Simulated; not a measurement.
Coulomb parameter of the 5f shell of the einsteinium ion Es3+ in the model configuration [Rn] 5f9 7s1, as a second difference U = [E(n + 1) + E(n - 1) - 2 E(n)] / (1)^2 with all orbitals relaxed. "Bare": the charge of the atom changes with n. "Screened": the 7s shell takes up the change at fixed total charge, which measures U(5f,5f) + U(7s,7s) - 2 U(5f,7s). Method: Dirac Kohn-Sham, PBE, spin-unpolarised, spherical densities, finite nucleus; open shells are shared between the two j in proportion to 2j + 1; Fermi nuclear charge, rms radius 5.85 fm (estimated from 0.836 A^(1/3) + 0.57 fm); computed with a radial shooting solver on a logarithmic mesh with Libxc functionals.

\begin{tabular}{lrr}
case & configuration & E - E(n) (eV) \\ \hline
start & [Rn] 5f9 7s1 & 0.000 \\
bare +1 & [Rn] 5f10 7s1 & -32.373 \\
bare -1 & [Rn] 5f8 7s1 & 48.544 \\
screened +1 & [Rn] 5f10 & -11.632 \\
screened -1 & [Rn] 5f8 7s2 & 16.536 \\
\end{tabular}

U(bare) = 16.170 eV, U(screened by 7s) = 4.904 eV.

Time and hardware: 5 timed runs behind this took 0.21 s of wall time each, on one thread (processor not recorded).
